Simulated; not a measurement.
Relaxation of a periodic cell of 13 atoms, AgMo4S8 (surface 2H-MoS2 monolayer, adsorbate Ag), to a largest force component of 0.03 eV/Å in at most 60 steps.

Level of theory: DFT PBEsol, scalar-relativistic, plane waves, PAW. Settings: cutoff 420 eV, k mesh 3x3x1, gaussian smearing 0.05 eV, spin collinear.

```xyz
13
Lattice="6.3600 0.0000 0.0000 -3.1800 5.5079 0.0000 0.0000 0.0000 16.1500" Properties=species:S:1:pos:R:3
Mo 0.000 0.000 2.575
S 1.590 0.918 4.150
S 1.590 0.918 1.000
Mo -1.590 2.754 2.575
S 0.000 3.672 4.150
S 0.000 3.672 1.000
Mo 3.180 0.000 2.575
S 4.770 0.918 4.150
S 4.770 0.918 1.000
Mo 1.590 2.754 2.575
S 3.180 3.672 4.150
S 3.180 3.672 1.000
Ag -0.075 1.743 6.060
```

Task: Where does it end, and by what steps?

Result: The forces met the threshold. Limits of this set-up: coarse k mesh, slab without dipole correction, a typed lattice constant that wasn't relaxed here. After 3 steps the energy has fallen by 0.058 eV; Ag13 moved furthest, 0.10 Å.

```
step  energy less start (eV)  largest force component (eV/Å)  accepted
   0                  0.0000                           0.753       yes
   1                 -0.0455                           0.276       yes
   2                 -0.0556                           0.048       yes
   3                 -0.0576                           0.004       yes
```

```xyz
13
Lattice="6.3600 0.0000 0.0000 -3.1800 5.5079 0.0000 0.0000 0.0000 16.1500" Properties=species:S:1:pos:R:3
Mo -0.005 -0.003 2.576
S 1.573 0.918 4.133
S 1.583 0.912 1.024
Mo -1.592 2.745 2.576
S -0.005 3.651 4.134
S -0.005 3.664 1.024
Mo 3.174 -0.007 2.553
S 4.776 0.918 4.133
S 4.766 0.912 1.024
Mo 1.581 2.745 2.576
S 3.175 3.665 4.127
S 3.175 3.665 1.031
Ag -0.010 1.823 6.047
```

Whether the end is a true minimum wasn't checked by a vibrational analysis.

The run took 43 s on 4 threads of Intel(R) Xeon(R) Platinum 8488C (Sapphire Rapids), with other jobs on the host, peak memory 1.4 GiB.
